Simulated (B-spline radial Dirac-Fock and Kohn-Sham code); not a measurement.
Model: Dirac-Fock ΔSCF + Breit + QED. Program: a B-spline atomic structure program. Free atoms and ions in their tabulated ground configurations, energies from the vacuum level.

Task: Order these levels by binding energy, lowest first.
A. Hs²⁺ 2p3/2
B. Rf 2p1/2
C. Fr 2s
D. Es 2s
E. Md⁴⁺ 2s
F. Rh²⁺ 1s

Result: C (18646.8 eV), F (23251.8 eV), A (25016.4 eV), D (26796.6 eV), E (28454.9 eV), B (29977.4 eV).

Values without a named source are computed, but for edge energies of neutral atoms, which are taken from tables.
